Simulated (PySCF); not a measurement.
PySCF input (BP86/def2-TZVPD):

```python
from pyscf import gto, scf, dft

mol = gto.M(
    atom='''
    Si   -0.87920555   -0.78195471    1.06171613
    H    -1.89911641   -1.21899959    0.01694135
    Br    0.40594269    0.34761045   -0.42517049
    ''',
    basis='def2-tzvpd',
    charge=0,
    spin=0,
    verbose=4,
)

mf = dft.RKS(mol, xc='bp86').density_fit(auxbasis='def2-universal-jkfit')
mf.grids.level = 3
mf.conv_tol = 1e-9
mf.max_cycle = 100
mf.max_memory = 1500
mf.kernel()
if not mf.converged:
    mf = mf.newton()
    mf.kernel(mf.make_rdm1())
mf.analyze()
```

Output:

```
PySCF version 2.14.0

[INPUT] verbose = 4
[INPUT] num. atoms = 3
[INPUT] num. electrons = 50
[INPUT] charge = 0
[INPUT] spin (= nelec alpha-beta = 2S) = 0
[INPUT] symmetry False subgroup None
[INPUT] Mole.unit = angstrom
[INPUT] Symbol           X                Y                Z      unit          X                Y                Z       unit  Magmom
[INPUT]  1 Si    -0.879205550000  -0.781954710000   1.061716130000 AA   -1.661457696698  -1.477680243714   2.006352707733 Bohr   0.0
[INPUT]  2 H     -1.899116410000  -1.218999590000   0.016941350000 AA   -3.588809893567  -2.303575371057   0.032014511680 Bohr   0.0
[INPUT]  3 Br     0.405942690000   0.347610450000  -0.425170490000 AA    0.767120506369   0.656888548537  -0.803455782347 Bohr   0.0

nuclear repulsion = 125.813645093749
number of shells = 39
number of NR pGTOs = 192
number of NR cGTOs = 109
basis = def2-tzvpd
ecp = {}

******** <class 'pyscf.df.df_jk.DFRKS'> ********
method = DFRKS
initial guess = minao
damping factor = 0
level_shift factor = 0
DIIS = <class 'pyscf.scf.diis.CDIIS'>
diis_start_cycle = 1
diis_space = 8
diis_damp = 0
SCF conv_tol = 1e-09
SCF conv_tol_grad = None
SCF max_cycles = 100
direct_scf = False
XC library pyscf.dft.libxc version 7.1.2
    S. Lehtola, C. Steigemann, M. J. T. Oliveira, and M. A. L. Marques,  SoftwareX 7, 1–5 (2018)
XC functionals = bp86
    A. D. Becke,  Phys. Rev. A 38, 3098 (1988)
    J. P. Perdew,  Phys. Rev. B 33, 8822 (1986)
    J. P. Perdew,  Phys. Rev. B 34, 7406–7406 (1986)
radial grids:
    Treutler-Ahlrichs [JCP 102, 346 (1995); DOI:10.1063/1.469408] (M4) radial grids

becke partition: Becke, JCP 88, 2547 (1988); DOI:10.1063/1.454033
pruning grids: <function nwchem_prune>
grids dens level: 3
symmetrized grids: False
atomic radii adjust function: <function treutler_atomic_radii_adjust>
small_rho_cutoff = 0
Set gradient conv threshold to 3.16228e-05
Initial guess from minao.
tot grids = 49416
init E= -2863.48544343634
  HOMO = -0.23316729660362  LUMO = -0.139252542010416  gap/eV = 2.55555
cycle= 1 E= -2864.52980443407  delta_E= -1.04  |g|= 0.384  |ddm|= 1.47
  HOMO = -0.220201266770442  LUMO = -0.164173858362787  gap/eV = 1.52458
cycle= 2 E= -2864.49969903326  delta_E= 0.0301  |g|= 0.38  |ddm|= 0.694
  HOMO = -0.210501330754644  LUMO = -0.134414088446041  gap/eV = 2.07044
cycle= 3 E= -2864.52842884404  delta_E= -0.0287  |g|= 0.25  |ddm|= 0.619
  HOMO = -0.220468460920866  LUMO = -0.146638051404642  gap/eV = 2.00903
cycle= 4 E= -2864.54756406341  delta_E= -0.0191  |g|= 0.0109  |ddm|= 0.24
  HOMO = -0.223339495371505  LUMO = -0.148976342287012  gap/eV = 2.02352
cycle= 5 E= -2864.54759222966  delta_E= -2.82e-05  |g|= 0.00475  |ddm|= 0.0225
  HOMO = -0.222813358725933  LUMO = -0.148495971947675  gap/eV = 2.02228
cycle= 6 E= -2864.5475997423  delta_E= -7.51e-06  |g|= 0.00197  |ddm|= 0.00651
  HOMO = -0.22271287097052  LUMO = -0.148407194313874  gap/eV = 2.02196
cycle= 7 E= -2864.54760140982  delta_E= -1.67e-06  |g|= 0.000159  |ddm|= 0.0025
  HOMO = -0.222714318672542  LUMO = -0.148405070009821  gap/eV = 2.02206
cycle= 8 E= -2864.54760139471  delta_E= 1.51e-08  |g|= 6.35e-05  |ddm|= 0.00024
  HOMO = -0.222717434073827  LUMO = -0.148407560905634  gap/eV = 2.02207
cycle= 9 E= -2864.54760139602  delta_E= -1.31e-09  |g|= 1.34e-05  |ddm|= 8.16e-05
  HOMO = -0.222715770276924  LUMO = -0.148405873624615  gap/eV = 2.02208
cycle= 10 E= -2864.54760139608  delta_E= -5.73e-11  |g|= 1.33e-06  |ddm|= 1.57e-05
  HOMO = -0.222715816961061  LUMO = -0.148405903543418  gap/eV = 2.02208
Extra cycle  E= -2864.54760139607  delta_E= 1.09e-11  |g|= 1.14e-06  |ddm|= 2.6e-06
converged SCF energy = -2864.54760139607
**** SCF Summaries ****
Total Energy =                       -2864.547601396069240
Nuclear Repulsion Energy =             125.813645093748676
One-electron Energy =                -4234.426016906420955
Two-electron Energy =                 1244.064770416603324
Two-electron Coulomb Energy =         1356.895326947450712
DFT Exchange-Correlation Energy =     -112.830556530847446
HOMO-LUMO gap [eV] =                     2.022075739120268
**** MO energy ****
MO #1   energy= -481.15693988969   occ= 2
MO #2   energy= -65.5052537535882  occ= 2
MO #3   energy= -61.848079181172   occ= 2
MO #4   energy= -55.7605071330333  occ= 2
MO #5   energy= -55.7595785838375  occ= 2
MO #6   energy= -55.7581302498653  occ= 2
MO #7   energy= -8.42206582278133  occ= 2
MO #8   energy= -6.29569461568363  occ= 2
MO #9   energy= -6.29276945203324  occ= 2
MO #10  energy= -6.28849663487527  occ= 2
MO #11  energy= -5.10535509797006  occ= 2
MO #12  energy= -3.52122278565182  occ= 2
MO #13  energy= -3.51578815393571  occ= 2
MO #14  energy= -3.5098434638957   occ= 2
MO #15  energy= -2.50029378491577  occ= 2
MO #16  energy= -2.4997997962983   occ= 2
MO #17  energy= -2.49670629604257  occ= 2
MO #18  energy= -2.49444712896405  occ= 2
MO #19  energy= -2.49389315177224  occ= 2
MO #20  energy= -0.720681919961235 occ= 2
MO #21  energy= -0.462765650229445 occ= 2
MO #22  energy= -0.330836059274885 occ= 2
MO #23  energy= -0.295149546575136 occ= 2
MO #24  energy= -0.286875430260345 occ= 2
MO #25  energy= -0.222715816961061 occ= 2
MO #26  energy= -0.148405903543418 occ= 0
MO #27  energy= -0.053115340729768 occ= 0
MO #28  energy= -0.00652493395014631 occ= 0
MO #29  energy= 0.0154232330198951 occ= 0
MO #30  energy= 0.0331974841338653 occ= 0
MO #31  energy= 0.033401991530403  occ= 0
MO #32  energy= 0.0368800749209116 occ= 0
MO #33  energy= 0.0534009040744543 occ= 0
MO #34  energy= 0.0698483654367568 occ= 0
MO #35  energy= 0.0795956646002082 occ= 0
MO #36  energy= 0.0851815119257309 occ= 0
MO #37  energy= 0.113330601453157  occ= 0
MO #38  energy= 0.127932168416379  occ= 0
MO #39  energy= 0.141909393675354  occ= 0
MO #40  energy= 0.146712999695514  occ= 0
MO #41  energy= 0.148289071113392  occ= 0
MO #42  energy= 0.159359899081686  occ= 0
MO #43  energy= 0.171850722240178  occ= 0
MO #44  energy= 0.186071933904666  occ= 0
MO #45  energy= 0.219740788380724  occ= 0
MO #46  energy= 0.231505250910811  occ= 0
MO #47  energy= 0.261058558677334  occ= 0
MO #48  energy= 0.277488785345659  occ= 0
MO #49  energy= 0.295673661679013  occ= 0
MO #50  energy= 0.301399038076804  occ= 0
MO #51  energy= 0.30292857273334   occ= 0
MO #52  energy= 0.320160675933209  occ= 0
MO #53  energy= 0.336391572783938  occ= 0
MO #54  energy= 0.392986649707982  occ= 0
MO #55  energy= 0.395466062462397  occ= 0
MO #56  energy= 0.409184852575407  occ= 0
MO #57  energy= 0.423134472397538  occ= 0
MO #58  energy= 0.431969284694493  occ= 0
MO #59  energy= 0.44456179124996   occ= 0
MO #60  energy= 0.473431455862139  occ= 0
MO #61  energy= 0.483289162582341  occ= 0
MO #62  energy= 0.512831676720946  occ= 0
MO #63  energy= 0.550364397640545  occ= 0
MO #64  energy= 0.586641375500911  occ= 0
MO #65  energy= 0.927478744736397  occ= 0
MO #66  energy= 0.935111065137074  occ= 0
MO #67  energy= 0.944349812696836  occ= 0
MO #68  energy= 0.944429007534424  occ= 0
MO #69  energy= 0.953602052513956  occ= 0
MO #70  energy= 0.972340051712322  occ= 0
MO #71  energy= 0.99255414520521   occ= 0
MO #72  energy= 1.00754535466798   occ= 0
MO #73  energy= 1.01325670452015   occ= 0
MO #74  energy= 1.06789101592187   occ= 0
MO #75  energy= 1.07508593743697   occ= 0
MO #76  energy= 1.1393059098991    occ= 0
MO #77  energy= 1.14831677472766   occ= 0
MO #78  energy= 1.20007384905039   occ= 0
MO #79  energy= 1.37689021515309   occ= 0
MO #80  energy= 1.39229745180668   occ= 0
MO #81  energy= 1.43429266453631   occ= 0
MO #82  energy= 1.43578802402367   occ= 0
MO #83  energy= 1.44295424692453   occ= 0
MO #84  energy= 1.44755998343303   occ= 0
MO #85  energy= 1.44780976175878   occ= 0
MO #86  energy= 1.46643941329526   occ= 0
MO #87  energy= 1.50604780362192   occ= 0
MO #88  energy= 1.51341860863987   occ= 0
MO #89  energy= 1.61420911062345   occ= 0
MO #90  energy= 1.62558490213248   occ= 0
MO #91  energy= 1.68686318049859   occ= 0
MO #92  energy= 1.72744584716007   occ= 0
MO #93  energy= 1.77607542191528   occ= 0
MO #94  energy= 1.8142764158735    occ= 0
MO #95  energy= 1.83460088613646   occ= 0
MO #96  energy= 2.00327786871438   occ= 0
MO #97  energy= 2.1234593340847    occ= 0
MO #98  energy= 2.34949897087119   occ= 0
MO #99  energy= 2.72570665104865   occ= 0
MO #100 energy= 4.00988251469856   occ= 0
MO #101 energy= 4.01164983174757   occ= 0
MO #102 energy= 4.02409232961258   occ= 0
MO #103 energy= 4.04376712437842   occ= 0
MO #104 energy= 4.09889066808657   occ= 0
MO #105 energy= 5.87427849886174   occ= 0
MO #106 energy= 6.04498258125976   occ= 0
MO #107 energy= 6.11013433793009   occ= 0
MO #108 energy= 7.37826014256284   occ= 0
MO #109 energy= 9.75822622554108   occ= 0
 ** Mulliken pop on meta-lowdin orthogonal AOs  **
 ** Mulliken pop  **
pop of  0 Si 1s           1.99998
pop of  0 Si 2s           1.99958
pop of  0 Si 3s           1.74691
pop of  0 Si 4s           0.00844
pop of  0 Si 5s           0.00019
pop of  0 Si 6s           0.00013
pop of  0 Si 2px          1.99977
pop of  0 Si 2py          1.99975
pop of  0 Si 2pz          1.99980
pop of  0 Si 3px          0.55775
pop of  0 Si 3py          0.32536
pop of  0 Si 3pz          1.03091
pop of  0 Si 4px          0.00705
pop of  0 Si 4py          0.00342
pop of  0 Si 4pz          0.00314
pop of  0 Si 5px          0.00029
pop of  0 Si 5py          0.00014
pop of  0 Si 5pz          0.00030
pop of  0 Si 6px          0.00005
pop of  0 Si 6py          0.00002
pop of  0 Si 6pz          0.00011
pop of  0 Si 3dxy         0.00681
pop of  0 Si 3dyz         0.00568
pop of  0 Si 3dz^2        0.00804
pop of  0 Si 3dxz         0.01030
pop of  0 Si 3dx2-y2      0.00533
pop of  0 Si 4dxy         0.00012
pop of  0 Si 4dyz         0.00035
pop of  0 Si 4dz^2        0.00006
pop of  0 Si 4dxz         0.00089
pop of  0 Si 4dx2-y2      0.00009
pop of  0 Si 5dxy         0.00014
pop of  0 Si 5dyz         0.00021
pop of  0 Si 5dz^2        0.00010
pop of  0 Si 5dxz         0.00045
pop of  0 Si 5dx2-y2      0.00010
pop of  0 Si 4f-3         0.00011
pop of  0 Si 4f-2         0.00078
pop of  0 Si 4f-1         0.00015
pop of  0 Si 4f+0         0.00022
pop of  0 Si 4f+1         0.00018
pop of  0 Si 4f+2         0.00040
pop of  0 Si 4f+3         0.00018
pop of  1 H 1s            1.07870
pop of  1 H 2s            0.00341
pop of  1 H 3s            0.00110
pop of  1 H 2px           0.00142
pop of  1 H 2py           0.00040
pop of  1 H 2pz           0.00151
pop of  1 H 3px           0.00068
pop of  1 H 3py           0.00025
pop of  1 H 3pz           0.00099
pop of  2 Br 1s           1.99997
pop of  2 Br 2s           1.99923
pop of  2 Br 3s           1.99866
pop of  2 Br 4s           1.92036
pop of  2 Br 5s           0.00313
pop of  2 Br 6s           0.00205
pop of  2 Br 7s           0.00084
pop of  2 Br 2px          1.99998
pop of  2 Br 2py          1.99998
pop of  2 Br 2pz          1.99998
pop of  2 Br 3px          1.99970
pop of  2 Br 3py          1.99969
pop of  2 Br 3pz          1.99971
pop of  2 Br 4px          1.76351
pop of  2 Br 4py          1.71944
pop of  2 Br 4pz          1.75682
pop of  2 Br 5px          0.00177
pop of  2 Br 5py          0.00091
pop of  2 Br 5pz          0.00232
pop of  2 Br 6px          0.00026
pop of  2 Br 6py          0.00025
pop of  2 Br 6pz          0.00044
pop of  2 Br 7px          0.00026
pop of  2 Br 7py          0.00023
pop of  2 Br 7pz          0.00033
pop of  2 Br 3dxy         1.99987
pop of  2 Br 3dyz         1.99987
pop of  2 Br 3dz^2        1.99988
pop of  2 Br 3dxz         1.99987
pop of  2 Br 3dx2-y2      1.99988
pop of  2 Br 4dxy         0.00255
pop of  2 Br 4dyz         0.00352
pop of  2 Br 4dz^2        0.00248
pop of  2 Br 4dxz         0.00428
pop of  2 Br 4dx2-y2      0.00207
pop of  2 Br 5dxy         0.00025
pop of  2 Br 5dyz         0.00015
pop of  2 Br 5dz^2        0.00019
pop of  2 Br 5dxz         0.00023
pop of  2 Br 5dx2-y2      0.00018
pop of  2 Br 6dxy         0.00006
pop of  2 Br 6dyz         0.00006
pop of  2 Br 6dz^2        0.00021
pop of  2 Br 6dxz         0.00007
pop of  2 Br 6dx2-y2      0.00004
pop of  2 Br 7dxy         0.00005
pop of  2 Br 7dyz         0.00006
pop of  2 Br 7dz^2        0.00018
pop of  2 Br 7dxz         0.00006
pop of  2 Br 7dx2-y2      0.00008
pop of  2 Br 4f-3         0.00012
pop of  2 Br 4f-2         0.00054
pop of  2 Br 4f-1         0.00022
pop of  2 Br 4f+0         0.00021
pop of  2 Br 4f+1         0.00035
pop of  2 Br 4f+2         0.00026
pop of  2 Br 4f+3         0.00010
 ** Mulliken atomic charges  **
charge of    0Si =      0.27620
charge of    1H =     -0.08846
charge of    2Br =     -0.18774
Dipole moment(X, Y, Z, Debye): -0.67186, -0.52207,  0.44579
```
